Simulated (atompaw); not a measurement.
## PBE PAW (atompaw) dataset for samarium (Sm), scalar-relativistic all-electron reference.

Sm, PAW, made with atompaw 4.2.0.5 (PBE, scalar-relativistic). Core [Kr], reference 4d10 4f6 5s2 5p6 5d0 6s1 6p0 (charge +1). Waves: 5s (bound): rc 1.95 bohr; 6s (bound): rc 2.45 bohr; 5p (bound): rc 1.95 bohr; 6p (bound, empty): rc 2.45 bohr; 4d (bound): rc 1.25 bohr; 5d (bound, empty): rc 2.45 bohr; 4f (bound): rc 1.35 bohr; 4f channel at 4.75 Ry: rc 1.35 bohr. Local part: troulliermartins scheme with l = 4 at 0.5 Ry, radius 1.75 bohr. Core correction: smooth core density matched at 1.70 bohr. Augmentation charge: sinc compensation charge, radius 2.15 bohr; PAW radius 2.45 bohr; waves and projectors: custom polynom2 7 10 vanderbiltortho.

All-electron outer shells of the reference configuration (PBE, scalar-relativistic, ld1.x):

| shell | level (eV) | outermost node (bohr) | outermost maximum (bohr) |
| --- | --- | --- | --- |
| 4s | -338.16 | 0.30 | 0.54 |
| 4p | -253.55 | 0.30 | 0.56 |
| 4d | -134.88 | 0.28 | 0.59 |
| 5s | -49.43 | 0.69 | 1.27 |
| 5p | -29.37 | 0.74 | 1.43 |
| 4f | -8.56 | – | 0.61 |
| 6s | -8.42 | 1.69 | 3.44 |
| 5d | -7.20 | 0.84 | 2.09 |
| 6p | -5.31 | 2.02 | 4.36 |

Problem. Does the potential have ghost states?

Solution. Ghost state, extra bound levels that the all-electron valence spectrum of the same l lacks: s at -8.2 eV. A true bound ghost makes a file unfit for plane-wave use. The logarithmic derivative shows an extra or strongly shifted pseudo pole above the reference energy (p near 1.45 Ry).

Problem. Is the overlap operator S = 1 + Σ q|β⟩⟨β| positive definite (Bessel basis up to 400 Ry)?

Solution. Yes: its lowest eigenvalue is 0.27 (p channel).

Cost: the atompaw run behind this took 30 s (wall time) on one thread (processor not recorded).
